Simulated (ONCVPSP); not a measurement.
**Bi: ONCV pseudisation with PBE, scalar-relativistic reference atom.**

- Element: bismuth (Bi)
- Generator: ONCVPSP 4.0.1
- Type: optimised norm-conserving Vanderbilt (ONCV)
- Functional: PBE
- Relativity: scalar-relativistic
- Frozen core: [Xe] 4f14
- Valence charge: 15
- Reference configuration: 5d10 6s2 6p3
- Partial waves: 6s: rc 1.30 bohr, ncon 4, nbas 7, qcut 4.4 1/bohr, local; 6p: rc 1.85 bohr, ncon 3, nbas 7, qcut 3.7 1/bohr, 3 projectors, debl 2.7 Ha; 5d: rc 1.30 bohr, ncon 5, nbas 9, qcut 7.9 1/bohr, 1 projector
- Local potential: the s channel
- Core correction: none

Question: Does the generator finish with these settings?

Answer: No. ONCVPSP 4.0.1 stopped with "optimize: ERROR ps0norm > uunorm, code will stop": the continuity conditions at rc already need more norm inside rc than the all-electron wave has, so norm conservation cannot be met. It happened in the s channel.

Cost: the ONCVPSP run behind this lasted 0.26 s of wall time on one thread (processor not recorded).
